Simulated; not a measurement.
`C[CH](F)[AlH2]` + `[Cl][InH2]` → `[AlH2][InH][Cl]` + `CCF`  (formal exchange of groups at the Al–C bond)

Isolated molecules relaxed with PBE0-D4/def2-TZVP; ΔE leaves out vibrations. CCSD(T)/CBS adds triple-zeta CCSD(T) − MP2 to the extrapolated MP2 energy (def2 sets, frozen cores). DFT in def2-TZVPP. Elements past krypton have def2 core potentials. For In outer-core shells are correlated without core-valence functions, which leaves a few kJ/mol of doubt a bond.

```tsv
level	ΔE (kJ/mol)
revPBE-D4	-85.9
CAM-B3LYP-D4	-82.0
r2SCANh	-89.0
MP2/def2-TZVPP	-89.7
```

Task: What does CCSD(T)/CBS give? (An estimate is asked.)

Result: The calculation gave: -89.5 kJ/mol. The listed levels differ from it by 3.6, 7.5, 0.5, -0.2 kJ/mol.

Task: What do rigid-rotor, harmonic-oscillator terms from PBE0-D4/def2-TZVP frequencies (298.15 K, 1 bar) make of the CCSD(T)/CBS value? (Estimate.)

Result: The calculation gave: ΔZPE = +15.2 kJ/mol, ΔH = -74.3 kJ/mol, ΔS = 11 J/(mol·K), ΔG = -77.6 kJ/mol. Modes under 50 cm⁻¹ make the entropy rough.

Largest T1 diagnostic among the species: 0.014.

Leaving LDA and LC-ωPBE aside and taking each functional with its dispersion term where it has one, the values, not all of them listed here, spread over 13.6 kJ/mol, from HSE06-D4 to B97M-V. LDA lies +5.5 kJ/mol from PBE without D4. In def2-TZVPP, CCSD(T) changes the Hartree–Fock value by +6.0 kJ/mol (the triples alone add +1.6 kJ/mol) and MP2 changes it by +4.4 kJ/mol.

CCSD(T)/CBS has its own doubt, a few kJ/mol and more with outer-core shells, so smaller differences from it don't rank the levels.

Wall times of runs on species here (4 to 10 atoms): HSE06-D4/def2-TZVPP single point, 1.7 s on 2 threads; PBE0-D4/def2-TZVPP single point (4 runs), 0.8 to 3.3 s each on 2 to 4 threads; B97M-V/def2-TZVPP single point (4 runs), 2.2 to 13 s each on 2 to 4 threads; PBE0-D4/def2-TZVP vibrational analysis (4 runs), 5.5 s to 2.4 min each on 2 to 4 threads. They ran on Arm Neoverse V1 or Intel Xeon Platinum 8375C (where recorded). Some hosts were shared, and the program was a development build.
